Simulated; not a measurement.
Reactions of `BC[NH][GeH3]`.

Computed with an electronic-structure code on PBE0-D4/def2-TZVP structures; ΔE is electronic, products minus reactants. CCSD(T)/CBS is the MP2 limit (def2-TZVPP, def2-QZVPP) plus CCSD(T) − MP2 in def2-TZVPP, frozen cores. This one scheme is used for every species. DFT in def2-TZVPP. For Ge, Se outer-core shells are correlated without core-valence functions, which leaves a few kJ/mol of doubt a bond. Scalar relativity is left out up to krypton. One conformer a species, not always the lowest. Close contacts that the SMILES don't draw, and that count in the energies: O···B 1.66 Å in `BC(O)O`; B···O 1.72 Å in `BOC(B)O`.

```tsv
reaction	PBE0-D4 (kcal/mol)
`BC[NH][GeH3]` → `B[CH2][GeH2][NH2]`	-22.6
`BC[NH][GeH3]` + `CCC(=N)N` → `BCC(=N)N` + `CC[NH][GeH3]`	-2.1
`BC[NH][GeH3]` + `CB[SiH2]S` → `BS[SiH2]BC` + `C[NH][GeH3]`	-22.4
`BC[NH][GeH3]` + `BN` → `BNB` + `C[NH][GeH3]`	-23.2
`BC[NH][GeH3]` + `C[Se]C` → `B[Se]C` + `CC[NH][GeH3]`	-25.8
`BC[NH][GeH3]` + `CC([SiH3])[SiH2]F` → `BC([SiH3])[SiH2]F` + `CC[NH][GeH3]`	-12.7
`BC[NH][GeH3]` + `CBNC` → `BN(C)BC` + `C[NH][GeH3]`	-22.9
`BC[NH][GeH3]` + `BC(O)O` → `BOC(B)O` + `C[NH][GeH3]`	-27.1
`BC[NH][GeH3]` → `[BH2][GeH]([CH3])[NH2]`	-12.6
`BC[NH][GeH3]` + `OC(O)O` → `BOC(O)O` + `C[NH][GeH3]`	-31.8
```

Task: Give the CCSD(T)/CBS values in the same order. (An estimate is asked.)

Result: The calculation gave: -25.6, -4.1, -24.1, -26.3, -28.2, -15.0, -26.3, -30.7, -16.3, -34.7 kcal/mol.

Largest T1 diagnostic: 0.014, for `BOC(B)O`.

Wall times of runs on species here (6 to 14 atoms): PBE0-D4/def2-TZVPP single point (21 runs), 0.65 to 6.5 s each on 2 to 4 threads; CCSD(T)/def2-TZVPP single point (21 runs), 2.1 s to 17 min each on 2 to 4 threads, plus one NVIDIA H100 GPU for 2 of the runs. They ran on various AMD EPYC, Arm Neoverse and Intel Xeon processors (where recorded). Some hosts and some GPUs were shared, so the times are rough. The program was a development build.
